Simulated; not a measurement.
Basis-set series for C2H4ClFSi2 (`F[SiH2]C#C[SiH2]Cl`). Charge 0, multiplicity 1. The structure was optimised at the PBE0-D4/def2-TZVP level.

```
functional       basis  functions  energy (Eh)  HOMO (eV)  LUMO (eV)
   PBE0-D4    def2-SVP        116  -1216.65221      -8.56      -1.51
   PBE0-D4  def2-TZVPP        275  -1217.23699      -8.60      -1.68
   ωB97M-V    def2-SVP        116  -1217.11521     -10.70       0.56
   ωB97M-V  def2-TZVPP        275  -1217.70480     -10.79       0.29
```

Task: Give the rows for def2-QZVPP. (Estimate.)

Result: The calculation gave: 
| functional | basis | functions | energy (Eh) | HOMO (eV) | LUMO (eV) |
| --- | --- | --- | --- | --- | --- |
| PBE0-D4 | def2-QZVPP | 501 | -1217.28023 | -8.62 | -1.71 |
| ωB97M-V | def2-QZVPP | 501 | -1217.74480 | -10.80 | 0.21 |

Positive LUMOs are unbound and depend on the basis.

Results of the Gaussian-basis code of the program.

Wall-clock times of runs on this molecule (10 atoms): PBE0-D4/def2-SVP single point, 1.8 s; PBE0-D4/def2-TZVP vibrational analysis, 4 min. They ran on 4 threads of Intel Xeon Platinum 8259CL. The hosts were shared, and the program was a development build.
